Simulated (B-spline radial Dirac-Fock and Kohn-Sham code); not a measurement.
**Electron momentum distribution of Bk¹⁶⁺: Compton profiles**

System: Bk¹⁶⁺ in the configuration 1s2 2s2 2p6 3s2 3p6 3d10 4s2 4p6 4d10 4f14 5s2 5p6 5d10 5f1 6s2.

Model: the impulse approximation on Dirac-Fock densities. Program: a B-spline atomic structure program. pz is in atomic units of momentum; subshell profiles are per electron, for a selection of subshells; open shells are spread over both j values by their weights.

```
 pz   J total   J 2p1/2   J 5s1/2   J 5f5/2   J 6s1/2
  0     5.803    0.0117     0.206     0.113     0.364
0.2     5.775    0.0117     0.204     0.113     0.353
0.3     5.742    0.0117     0.202     0.113     0.339
0.4     5.697    0.0117     0.198     0.113     0.320
0.5     5.642    0.0117     0.194     0.113     0.298
0.6     5.579    0.0117     0.189     0.113     0.273
0.8     5.438    0.0117     0.177     0.113     0.220
  1     5.289    0.0117     0.162     0.113     0.168
1.2     5.142    0.0117     0.146     0.113     0.123
1.4     5.004    0.0117     0.130     0.113    0.0900
1.6     4.873    0.0117     0.113     0.113    0.0686
1.8     4.747    0.0117    0.0969     0.112    0.0570
  2     4.619    0.0117    0.0821     0.110    0.0522
2.5     4.258    0.0117    0.0524     0.103    0.0509
  3     3.830    0.0117    0.0345    0.0909    0.0439
  4     2.989    0.0117    0.0241    0.0569    0.0175
  5     2.422    0.0117    0.0234    0.0280   0.00806
  7     1.818    0.0117    0.0124   0.00530   0.00609
 10     1.166    0.0116   0.00327   0.00276   0.00119
 15    0.5818    0.0112   0.00207   0.00162  0.000717
 20    0.3359    0.0104  0.000480  0.000554  0.000165
 30    0.1379   0.00792  0.000272  5.50e-05  8.48e-05
 40   0.06709   0.00530  0.000102  6.63e-06  3.24e-05
 60   0.02226   0.00201  1.03e-05    < 1e-6  3.21e-06
100  0.005450  0.000317  6.98e-06    < 1e-6  2.15e-06
```

J(0) = 5.803. The 5d5/2 subshell gives the largest part, 13 %.

Mean momentum ⟨p⟩ by subshell (a.u.): 1s1/2 124, 2s1/2 43.9, 2p1/2 56.7, 2p3/2 44.0, 3s1/2 21.5, 3p1/2 25.6, 3p3/2 21.8, 3d3/2 26.2, 3d5/2 25.1, 4s1/2 11.6, 4p1/2 13.1, 4p3/2 11.5, 4d3/2 13.0, 4d5/2 12.5, 4f5/2 13.8, 4f7/2 13.6, 5s1/2 6.04, 5p1/2 6.52, 5p3/2 5.85, 5d3/2 6.17, 5d5/2 5.97, 5f5/2 5.78, 5f7/2 5.71, 6s1/2 3.46.

Values without a named source are computed, but for edge energies of neutral atoms, which are taken from tables.
